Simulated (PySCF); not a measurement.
# A series of derivatives of OCCC1=C[SiH2][SiH2]1

Parent skeleton `[OH:1][CH2:2][CH2:3][C:4]1=[CH:5][SiH2:6][SiH2:7]1`; one hydrogen on atom 5 is replaced by X. Hydrogens on one atom are averaged.

Level of theory: PBE0/pcSseg-1 with gauge-including orbitals, GFN2-xTB geometry, in PySCF 2.14 (single conformer, no solvent model, averaged over atoms made equivalent by symmetry, fast rotation or ring inversion, non-relativistic).

Chemical shifts δ = σref − σ; 17O against H2O; 13C, 29Si, 1H vs TMS, all at this level.

Parent (X = H): O1 35.5, C2 61.6, C3 48.3, C4 184.9, C5 160.8, Si6 -69.6, Si7 -62.6, H(C2) 3.80, H(C3) 2.51 ppm. Effects are Δδ = δ(X) − δ(H), positive for deshielding.

Question: Give Δδ (ppm) for X = CH2OH, vinyl, N=CH2, CN, CH2CN, CH2SiH3, CH2Cl, CHCl2, CH3.

Answer: 
```
      X                         SMILES     O1    C2     C3     C4     C5    Si6    Si7  H(C2)  H(C3)
  CH2OH       OCCC1=C(CO)[SiH2][SiH2]1  +10.5  +0.5   -7.1  -10.6  +22.4   +2.3   -8.0  +0.11  +0.10
  vinyl      C=CC1=C(CCO)[SiH2][SiH2]1  +17.8  +4.6  -10.1  -13.8   +8.2   +3.4   -8.6  +0.25  +0.01
  N=CH2      C=NC1=C(CCO)[SiH2][SiH2]1  +19.1  +5.1  -11.6  -60.4   +7.0  +24.8  -16.4  +0.21  -0.40
     CN      N#CC1=C(CCO)[SiH2][SiH2]1  +16.5  +3.7   -5.1  +11.1  -22.4  +23.6   +1.4  +0.23  +0.14
  CH2CN     N#CCC1=C(CCO)[SiH2][SiH2]1   +7.3  +6.9   -5.1   -6.9   -0.4   +8.5   -5.2  +0.27  +0.14
CH2SiH3  OCCC1=C(C[SiH3])[SiH2][SiH2]1   -0.9  +1.9   -7.2  -16.8  +14.6   +2.0   -7.8  +0.09  +0.07
  CH2Cl      OCCC1=C(CCl)[SiH2][SiH2]1   +7.0  +2.6   -6.6   -6.4   +7.4   +2.1   -5.5  +0.09  +0.11
  CHCl2  OCCC1=C(C(Cl)Cl)[SiH2][SiH2]1   +5.6  +3.3  -10.4   -1.5   +3.9  +12.8   -9.5  +0.33  +0.67
    CH3        CC1=C(CCO)[SiH2][SiH2]1  +21.6  +4.9  -10.1  -17.7  +11.0  +11.4   -6.6  +0.22  -0.17
```

Question: Which position responds most, and to which substituents?

Answer: C4: from -60.4 ppm with N=CH2 to +11.1 ppm with CN.

Experimental scales use liquid or dissolved standards, which lie at an offset from isolated H2O (liquid H2O: subtract about 36 ppm).

Cost: 10 timed runs behind this (PBE0/pcSseg-1 NMR shielding; inputs of 17 to 23 atoms) took 52 s to 2 min of wall time each (median 96 s), on one thread of Arm Neoverse N1. The hosts were shared with other jobs, which can slow a run.
